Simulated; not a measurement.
C$_{3}$H$_{10}$GeZn, SMILES `[CH3][Zn][CH2][CH2][GeH3]`. Total charge 0; spin multiplicity 1.

```tsv
atom	x (Å)	y (Å)	z (Å)
C1	-2.259	-0.885	1.882
Zn2	-1.334	-0.195	0.319
C3	-0.443	0.494	-1.289
C4	0.999	0.023	-1.497
Ge5	2.138	0.511	0.016
H6	-1.961	-0.340	2.781
H7	-3.344	-0.793	1.777
H8	-2.027	-1.942	2.040
H9	-0.476	1.589	-1.241
H10	-1.058	0.221	-2.156
H11	1.442	0.443	-2.408
H12	1.054	-1.065	-1.603
H13	1.501	-0.075	1.300
H14	3.577	-0.027	-0.106
H15	2.191	2.041	0.185
```

Problem. What are the harmonic wavenumbers in cm⁻¹ at PBE0-D4/def2-TZVP (finite differences of forces, unscaled)? (Best estimate.)

Solution. The program gave: 12, 45, 86, 112, 127, 190, 275, 467, 493, 521, 578, 588, 651, 666, 704, 818, 834, 880, 889, 1012, 1054, 1101, 1198, 1236, 1269, 1446, 1447, 1447, 1459, 2096, 2138, 2142, 3020, 3035, 3042, 3060, 3086, 3125, 3127.

Wall-clock times of runs on this molecule (15 atoms): PBE0-D4/def2-TZVP relaxation, 27 s; PBE0-D4/def2-TZVP vibrational analysis, 3.3 min. They ran on one NVIDIA H100 GPU, with 2 threads of AMD EPYC 7R13. The hosts and some GPUs were shared, and the program was a development build.
